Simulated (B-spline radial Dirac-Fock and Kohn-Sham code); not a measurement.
# What relativity does to the binding energies of Db⁸¹⁺

System: the Db⁸¹⁺ ion, [Ar] 3d6 (predicted ground configuration).

Both columns are ΔSCF binding energies of the configuration average from a B-spline atomic structure program: non-relativistic Hartree-Fock with a point nucleus, and Dirac-Fock with a finite nucleus and the Coulomb interaction alone, averaged over the two j levels with weights 2j+1.

```
shell  Hartree-Fock (eV)  Dirac-Fock (eV)  shift (eV)  shift (%)
   1s           139427.4         168759.8   +29332.44     +21.04
   2s            30166.5          38711.8    +8545.25     +28.33
   2p            29514.9          32653.7    +3138.77     +10.63
   3s            12035.1          14556.2    +2521.11     +20.95
   3p            11735.1          12825.1    +1090.07      +9.29
   3d            11257.7          11405.0     +147.23      +1.31
```

Relativity binds 1s, 2s, 2p, 3s, 3p, 3d more strongly, among those listed most of all 2s in relative terms.

Values without a named source are computed, but for edge energies of neutral atoms, which are taken from tables.
